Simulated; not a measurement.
Reaction: CH5ClOSi (chlorosilylmethanol, SMILES OC[SiH2]Cl) → CH5OSi (SMILES OC[SiH2], doublet) + Cl (doublet) (the Cl-Si bond breaks)
Each species at its own B3LYP-D3(BJ)/def2-TZVP minimum, one conformer.

Total energies in hartree. Open shells are spin-unrestricted; no spin-orbit coupling. Correlated methods leave the cores frozen. No relativity.

```csv
species,HF/cc-pV(T+d)Z,CCSD(T)/cc-pV(T+d)Z,HF/cc-pV(Q+d)Z,CCSD(T)/cc-pV(Q+d)Z,CCSD(T)/cc-pV(D+d)Z,CCSDT(Q)/cc-pV(D+d)Z
"1: CH5ClOSi (chlorosilylmethanol, SMILES C([SiH2]Cl)O)",-864.19432,-864.99724,-864.21057,-865.07078,-864.75577,-864.75814
"2: CH5OSi (SMILES OC[SiH2], doublet)",-404.57351,-405.14988,-404.58605,-405.19773,-404.98920,-404.99108
3: Cl (doublet),-459.48556,-459.67356,-459.48916,-459.69449,-459.60403,-459.60445
```

**Question.** Work out the bond dissociation energy (electronic) in kcal/mol: take Hartree-Fock from cc-pV(Q+d)Z, extrapolate the CCSD(T) correlation energy as X^-3 (X = 3, 4), and add CCSDT(Q) - CCSD(T) in cc-pV(D+d)Z. 1 hartree = 627.51 kcal/mol.

**Answer.** 
Species 1: correlation (64·(-0.86021) - 27·(-0.80292))/37 = -0.90202; step -0.00237; E1 = -864.21057 + (-0.90202) + (-0.00237) = -865.11496
Species 2: correlation (64·(-0.61168) - 27·(-0.57637))/37 = -0.63745; step -0.00188; E2 = -404.58605 + (-0.63745) + (-0.00188) = -405.22538
Species 3: correlation (64·(-0.20533) - 27·(-0.18800))/37 = -0.21798; step -0.00042; E3 = -459.48916 + (-0.21798) + (-0.00042) = -459.70756
-1·E1 +1·E2 +1·E3 = 0.18202 hartree = 114.2 kcal/mol.
